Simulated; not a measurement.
PBE-D3(BJ) against CCSD(T) for ZrH4, multiplicity 1. Each level is taken at its own relaxed geometries (where no basis is named, def2-TZVP with def2 ECPs; no orbitals frozen; DFT functionals carry a dispersion term only where D3 is named).

The structure compared is the lowest at CCSD(T) among those that both levels reach and that pass the checks made (modes over 15 cm⁻¹, clear bonding, no singlet with degenerate open orbitals and, where defined, T1 under 0.022 for singlets or 0.03 for open shells and <S²> within 0.1 of the pure value). Its geometry at CCSD(T):

```xyz
5

Zr     0.0000     0.0000     0.0000
H     -0.5336    -0.9242     1.5093
H     -0.5336    -0.9242    -1.5093
H      1.8407     0.1697     0.0000
H     -0.7734     1.6789     0.0000
```
Charge 0, spin multiplicity 1.

```csv
quantity,HF,PBE-D3(BJ),PBE0-D3(BJ),MP2,CCSD(T)
mean Zr–H bond (Å),1.862,___,1.844,1.840,1.848
highest mode (cm⁻¹),1809,___,1752,1811,1773
harmonic zero-point energy (kcal/mol),14.11,___,13.82,14.14,13.83
```

Question: Estimate the withheld PBE-D3(BJ) values from the levels shown.

Answer: 
- mean Zr–H bond (Å), PBE-D3(BJ): 1.852
- highest mode (cm⁻¹), PBE-D3(BJ): 1702
- harmonic zero-point energy (kcal/mol), PBE-D3(BJ): 13.55

PBE-D3(BJ) − CCSD(T): mean Zr–H bond (Å) +0.003; highest mode (cm⁻¹) -71; harmonic zero-point energy (kcal/mol) -0.29.

The ab initio and DFT runs are restricted. Only some starts were tried; other isomers or loose complexes may lie lower. Modes are matched by rank, not by symmetry. 

CCSD(T) is a level with limits of its own, so these are differences from it and not errors. Differences are taken before rounding.
Like structures have the same bonds, angles within 12° and torsions within 30°; open shells and d-metal species must also agree within 0.045 Å and 12 % in the top mode, and such a diatomic may not be both longer by over 0.015 Å and stiffer by over 3 % at one level, to screen out the grossest mismatches of electronic state.
CCSD(T): Frozen orbitals beyond the core potentials: 0.
Bonds are judged by distance (1.2 times the sum of covalent radii, 1.32 for bridging hydrogen, 1.5 where pieces are held stiffly; atoms across a flat four-ring of two O, N, S or halogen bridges, and doubly bridged s-block atoms, are not joined).
